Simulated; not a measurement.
An input meant for closo-1,6-C2B4 (C₂H₆B₄) (charge 0, singlet; atoms displaced at random, 0.08 Å in each coordinate).

```yaml
crystal:
  periodic: [false, false, false]
  atoms:
    - {symbol: B, position_ang: [-1.046777, 0.408359, 0.041877]}
    - {symbol: B, position_ang: [0.237607, 0.600034, 1.083092]}
    - {symbol: B, position_ang: [-0.364367, -0.646905, -0.761357]}
    - {symbol: B, position_ang: [1.155554, -0.343779, -0.143255]}
    - {symbol: C, position_ang: [0.308653, 0.945603, -0.492630]}
    - {symbol: C, position_ang: [-0.239463, -0.857709, 0.608572]}
    - {symbol: H, position_ang: [0.494002, 1.689892, -1.080585]}
    - {symbol: H, position_ang: [-2.209531, 0.805930, 0.047124]}
    - {symbol: H, position_ang: [0.601176, 1.144953, 1.904031]}
    - {symbol: H, position_ang: [-0.730623, -1.795312, 1.040467]}
    - {symbol: H, position_ang: [-0.464007, -1.224983, -1.972595]}
    - {symbol: H, position_ang: [2.284500, -0.878086, -0.131486]}
basis:
  gaussian: {orbitals: 6-31G, final_grid: {core_spheres: 5, valence_spheres: 4, degree: 11}}
total_charge: -2
magnetization: {spin_polarized: true, initial_magnetization: 0}
hamiltonian: {xc: {name: rPW86-PBE}, dispersion: d4}
```

```sh
$ dft run in.yaml --threads 4 --pin off --events-out ev --progress --plain --max-ram 4787MiB
```

It prints (some lines left out):

```
Functional definition: rPW86-PBE
  name "rPW86-PBE"
  cite "Murray, Lee & Langreth, J. Chem. Theory Comput. 5, 2754 (2009) doi:10.1021/ct900365q"
  cite "Perdew, Burke & Ernzerhof, Phys. Rev. Lett. 77, 3865 (1996) doi:10.1103/PhysRevLett.77.3865"
  parent pbe
  exchange = rpw86_x
  correlation = pbe_c
950 factors; integrals over basis functions are off by at most 2.2e-4 eV
mean field evaluation 1: about -4872.4614 eV, gradient 1.5e1 eV
mean field evaluation 2: about -4862.0446 eV, gradient 3.5e1 eV
mean field evaluation 4: about -4873.6526 eV, gradient 7.0e0 eV
mean field evaluation 8: about -4872.1318 eV, gradient 1.3e1 eV
mean field evaluation 16: about -4874.2081 eV, gradient 1.9e-4 eV
mean field evaluation 32: about -4874.3916 eV, gradient 1.9e-2 eV
mean field evaluation 64: about -4872.5663 eV, gradient 6.3e0 eV
mean field evaluation 96: about -4874.3696 eV, gradient 4.3e-1 eV
mean field -4874.39163405 eV, -179.1305885699 hartree, gradient 7.6e-6 eV, S^2 0.939494; 12 other end points of the search recorded, 0 dependent functions left out
reference -4874.39165176 eV, -179.1305892210 hartree; 20, 20 occupied and 46, 46 virtual orbitals, 950 factors
Total energy: -4874.84135446 eV, -179.1471154903 hartree
```

(1) What is wrong with this run?

Answers

(1) The charge is far from what the species holds (-2 typed, 0 meant). Self-consistency was reached. The result belongs to that input, not to the species as meant. The highest occupied level of an anion often lies above zero with these methods, and sets without diffuse functions describe the outer electron poorly. The unrestricted singlet has broken spin symmetry (⟨S²⟩ up to 0.94).

Time and hardware: the calculation behind this (12 atoms in its input) needed 5.5 s of wall time on 4 threads of Arm Neoverse V2. The host was shared with other jobs. The program was a development build.
